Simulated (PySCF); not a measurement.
## Vertical ionisation of several complexes

Computed with PySCF 2.14.0, PBE0, def2-SVP on the ligands and scalar-relativistic core potentials on the metal (def2; Stuttgart 1997 for actinides; CRENBL for Ra), no spin-orbit coupling, vacuum. One electron is taken off at the relaxed geometry; the lower of the one or two spin states computed is given. Charges are Mulliken's.

| compound | state | point group | M–first ligand (Å) | ionisation energy (eV) | −ε(HOMO) (eV) | state after | change of charge on M (e) | spin on M after (e) |
| --- | --- | --- | --- | --- | --- | --- | --- | --- |
| [La(H2CO)]3+ | singlet | C2v | 2.231 | 27.03 | 24.39 | doublet | 0.28 | 0.01 |
| [La(H2O)3]3+ | singlet | D3, nearly planar | 2.407 | 26.59 | 24.53 | doublet | 0.16 | -0.07 |
| [Ac(H2O)]3+ | singlet | C2v | 2.402 | 29.79 | 26.62 | doublet | 0.26 | 0.00 |
| [Lr(HCN)]3+ | singlet | C∞v | 2.153 | 30.41 | 27.53 | doublet | 0.27 | -0.02 |
| [Tl(NH3)3]3+ | singlet | C3h | 2.263 | 27.42 | 25.42 | doublet | 0.14 | 0.04 |

(1) What follows for compound [Ac(PH3)]3+, state singlet, point group C3v, M–first ligand (Å) 3.124?

One start shape was tried for each compound. Distances are means of the shortest metal–ligand contacts. Open shells may have lower solutions than those found. Not shown here to be minima: [La(H2O)3]3+. Unstable modes were found for [Tl(NH3)3]3+.

## Answers

(1) ionisation energy (eV): 25.25, −ε(HOMO) (eV): 22.89, state after: doublet, change of charge on M (e): 0.40, spin on M after (e): 0.16.

Cost: 19 timed runs behind this (inputs of 4 to 13 atoms) took 2.4 to 99 s of wall time each (median 21 s), on 2 threads of various AMD EPYC, Arm Neoverse and Intel Xeon processors. The hosts were shared with other jobs, which can slow a run.
